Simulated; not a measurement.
All-electron atom: Fr XIII in [Xe] 4f14 5d7 (the NIST ground configuration).

All-electron calculation, Dirac Kohn-Sham, relativistic LDA (MacDonald-Vosko exchange, VWN5 correlation), spin-unpolarised, spherical densities, finite nucleus; open shells fill j = l - 1/2 first; Fermi nuclear charge, rms radius 5.6951 fm. Program: a radial shooting solver on a logarithmic mesh with Libxc functionals.

Energy parts (eV):
part                       energy
total                  -658767.35
kinetic                 780887.38
electron-nucleus      -1664940.95
Hartree                 235012.39
exchange-correlation     -9726.17

Orbitals (lengths in bohr, moments of r in powers of bohr; r(max) is where P^2 peaks; r(90%) holds 90 % of the orbital's charge):
| orbital | occ. | eigenvalue (eV) | r(90%) | r(max) | <r> |
|---|---|---|---|---|---|
| 1s1/2 | 2 | -100537.0 | 0.0274 | 0.009006 | 0.01488 |
| 2s1/2 | 2 | -18558.64 | 0.0973 | 0.05303 | 0.06176 |
| 2p1/2 | 2 | -17891.99 | 0.0846 | 0.03834 | 0.05034 |
| 2p3/2 | 4 | -15026.19 | 0.0972 | 0.04661 | 0.05984 |
| 3s1/2 | 2 | -4728.985 | 0.237 | 0.1492 | 0.1605 |
| 3p1/2 | 2 | -4422.336 | 0.228 | 0.1385 | 0.1511 |
| 3p3/2 | 4 | -3771.068 | 0.252 | 0.1550 | 0.1683 |
| 3d3/2 | 4 | -3269.357 | 0.226 | 0.1196 | 0.1455 |
| 3d5/2 | 6 | -3132.705 | 0.233 | 0.1241 | 0.1507 |
| 4s1/2 | 2 | -1291.136 | 0.503 | 0.3332 | 0.3510 |
| 4p1/2 | 2 | -1154.590 | 0.508 | 0.3295 | 0.3502 |
| 4p3/2 | 4 | -989.1129 | 0.558 | 0.3624 | 0.3854 |
| 4d3/2 | 4 | -766.7619 | 0.571 | 0.3510 | 0.3848 |
| 4d5/2 | 6 | -735.7242 | 0.587 | 0.3607 | 0.3957 |
| 4f5/2 | 6 | -443.4981 | 0.613 | 0.3111 | 0.3922 |
| 4f7/2 | 8 | -435.8097 | 0.621 | 0.3154 | 0.3978 |
| 5s1/2 | 2 | -408.4145 | 1.04 | 0.7016 | 0.7400 |
| 5p1/2 | 2 | -356.8947 | 1.10 | 0.7251 | 0.7722 |
| 5p3/2 | 4 | -318.8259 | 1.20 | 0.7941 | 0.8441 |
| 5d3/2 | 4 | -241.3751 | 1.35 | 0.8653 | 0.9395 |
| 5d5/2 | 3 | -235.3763 | 1.38 | 0.8873 | 0.9621 |

The highest occupied level is 5d5/2 at -235.38 eV. The density falls to 0.001 e/bohr^3 at r = 2.18 bohr.

Timing: the run behind this needed 0.16 s of wall time on one thread (processor not recorded).
